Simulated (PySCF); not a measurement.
Input for PySCF:
```python
from pyscf import gto, scf, dft

mol = gto.M(
    atom='''
N     0.00000000   -0.00000000    0.00000000
H     0.01878216    1.28465200   -0.02431029
H     0.88265094   -0.52673581    0.01709961
H    -0.89767667   -0.50098579    0.00234863
''',
    basis='cc-pvdz',
    charge=1,
    spin=1,
    verbose=4,
)

mf = dft.UKS(mol)
mf.xc = 'pbe0'
mf.kernel()
mo_i, mo_e, stable_i, stable_e = mf.stability(internal=True, external=False, return_status=True, nroots=6, tol=1e-6)
print('internally stable:', stable_i, ' externally stable:', stable_e)
if not stable_i:
    umf = mf.copy()
    umf.scf_summary = {}
    umf.kernel(umf.make_rdm1(mo_i, mf.mo_occ))
```

Problem. What is the computed nuclear repulsion energy (PBE0/cc-pVDZ (PySCF))?

Solution. 10.9137 Eh

Problem. Predict the Mulliken (on the basis functions themselves) charges in atom order from PBE0/cc-pVDZ.

Solution. N1 0.09, H2 0.39, H3 0.26, H4 0.26

Problem. What HOMO energy does PBE0/cc-pVDZ give?

Solution. -19.35 eV

Problem. Predict the total energy from PBE0/cc-pVDZ.

Solution. -56.095077 Ha

Problem. What is the computed number of basis functions (PBE0/cc-pVDZ)?

Solution. 29

These values belong to the state on which the SCF converged, which isn't shown to be the lowest.
